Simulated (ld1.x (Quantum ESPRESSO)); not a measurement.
PBE TM dataset for nobelium (No), scalar-relativistic all-electron reference.

No (Z = 102), norm-conserving Troullier–Martins (Kleinman–Bylander form), made with ld1.x (Quantum ESPRESSO) 7.5 (PBE, scalar-relativistic). Core [Xe] 4f14 5d10 6s2, reference 5f13 6p6 6d1 7s2 7p0. Waves: 7s (bound): rc 2.30 bohr; 6p (bound): rc 2.50 bohr; 6d (bound): rc 3.10 bohr; 5f (bound): rc 0.90 bohr. Local part: the f channel. Core correction: none.

All-electron outer shells of the reference configuration (PBE, scalar-relativistic, ld1.x):

```
shell  level (eV)  outermost node (bohr)  outermost maximum (bohr)
   5d     -152.72                   0.36                      0.65
   6s      -68.71                   0.64                      1.09
   6p      -29.25                   0.73                      1.33
   5f      -11.06                   0.36                      0.78
   7s       -5.08                   1.43                      2.97
   6d       -1.40                   0.87                      2.14
   7p       -1.11                   1.89                      4.60
```

Calculated quality:

```json
{
 "Cutoffs needed": "260 Ry and over 300 Ry (the cutoffs (Ry, on a coarse ladder) from which the occupation-weighted sum of valence levels, in a spherical-Bessel basis at the reference potential, stays within 10 and 1 mRy of its value at 400 Ry)",
 "Ghost test": "ghost states, extra bound levels that the all-electron valence spectrum of the same l lacks: s at -627.9 eV, p at -286.2 eV, s at -162.9 eV, d at -105.2 eV; a true bound ghost makes a file unfit for plane-wave use (spherical-Bessel basis up to 400 Ry, 20 bohr box)",
 "Configuration tests": "1 of 7 tests not solved or not reliable; not counted: 5f14 6p6 6d0 7s0 7p2 (solver errors, printed error -8.0 eV)"
}
```

Generation and tests took about 3.2 s on one core of a shared server CPU.
